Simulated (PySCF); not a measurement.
Spectrum to structure. The calculation used PySCF 2.14.0, density-fitted response routines, TDDFT CAM-B3LYP/def2-SVPD, vertical, gas phase, core orbitals frozen in the response. Geometries: GFN2-xTB, one conformer each.

| state | E (eV) | f |
| --- | --- | --- |
| S1 | 5.80 | 0.0007 |
| S2 | 5.99 | 0.0001 |
| S3 | 6.84 | 0.0073 |
| S4 | 6.95 | 0.022 |
| S5 | 6.99 | 0.038 |
| S6 | 7.43 | 0.961 |
| S7 | 7.57 | 0.121 |
| S8 | 7.74 | 0.028 |

Question: Which structure fits? All have the formula C6H12Si.
A. `CC(C)C1=C[SiH2]C1`
B. `C#CCC[SiH](C)C`
C. `CC[SiH2]C(C)=C=C`
D. `C=C1CCC[C@H]1[SiH3]`

Answer: C. Its S1, at 5.80 eV, is the lowest among the candidates; the nearest of the others has S1 at 6.33 eV. S1 is HOMO-1→LUMO+2 (38%), HOMO→LUMO (20%), HOMO→LUMO+2 (14%). Löwdin shares by element: HOMO (one of a set within 0.03 eV) carbon 80% or more (atoms not listed hold the other 20%); LUMO carbon 45% or more, silicon 11% (atoms not listed hold the other 43%). At the same level the other candidates give, for their lowest levels:
- `C=C1CCC[C@H]1[SiH3]`: 6.33 eV (f 0.229); 6.48 eV (f 0.012); 7.28 eV (f 0.005); 7.32 eV (f 0.031); 7.48 eV (f 0.009); T1 4.10 eV; HOMO -8.03, LUMO 1.12 eV
- `CC(C)C1=C[SiH2]C1`: 6.57 eV (f 0.005); 6.77 eV (f 0.218); 6.81 eV (f 0.000); 6.99 eV (f 0.006); 7.03 eV (f 0.000); T1 4.38 eV; HOMO -8.47, LUMO 1.16 eV
- `C#CCC[SiH](C)C`: 6.68 eV (f 0.000); 6.92 eV (f 0.008); 6.93 eV (f 0.001); 7.40 eV (f 0.044); 7.49 eV (f 0.032); T1 5.53 eV; HOMO -8.93, LUMO 1.19 eV

The values belong to the conformer `[CH2:1]=[C:2]=[C:3]([CH3:4])[SiH2:5][CH2:6][CH3:7]`: C2–C3–Si5–C6 7°, C3–Si5–C6–C7 177°.
Triplets come from the Tamm–Dancoff approximation.

Run times: 4 timed runs behind this (TDDFT CAM-B3LYP/def2-SVPD; inputs of 19 atoms) took 61 s to 1.8 min of wall time each, on one thread of various Arm Neoverse and Intel Xeon processors (where recorded). Some hosts were shared with other jobs, which can slow a run.
